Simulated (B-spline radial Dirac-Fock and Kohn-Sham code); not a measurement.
# Ac³⁺: photoemission with 4000 eV photons

System: the Ac³⁺ ion, configuration [Xe] 4f14 5d10 6s2 6p6.

The computed values come from a radial atomic solver: a relativistic central-field model (Hartree-Slater potential of the initial state, Latter tail, multipole expansion of the photon field, Dirac-Fock thresholds). The asymmetry parameter β is from the dipole term alone. Kinetic energies are from the vacuum level.

```tsv
subshell	electrons	binding (eV)	kinetic (eV)	σ (kb)	β
3p3/2	4	3953.3	46.66	77.7	0.23
3d3/2	4	3402.4	597.6	135	0.69
3d5/2	6	3251.9	748.1	186	0.90
4s	2	1306.8	2693.2	7.38	1.81
4p1/2	2	1151.9	2848.1	9.35	1.65
4p3/2	4	960.7	3039.3	21.7	1.64
4d3/2	4	711.5	3288.5	22.8	1.37
4d5/2	6	676.1	3323.9	31.1	1.36
4f5/2	6	347.3	3652.7	10.1	1.04
4f7/2	8	338.7	3661.3	12.5	1.02
5s	2	309.2	3690.8	1.99	1.83
5p1/2	2	248.8	3751.2	2.29	1.72
5p3/2	4	206.3	3793.7	4.96	1.71
5d3/2	4	114.8	3885.2	3.94	1.43
5d5/2	6	108.5	3891.5	5.33	1.39
6s	2	70.47	3929.5	0.414	1.83
6p1/2	2	51.31	3948.7	0.412	1.72
6p3/2	4	43.86	3956.1	0.860	1.72
```

Branching ratios of the spin-orbit partners (statistical value in brackets): 3d 1.38 (1.50), 4p 2.32 (2.00), 4d 1.37 (1.50), 4f 1.24 (1.33), 5p 2.17 (2.00), 5d 1.35 (1.50), 6p 2.09 (2.00).
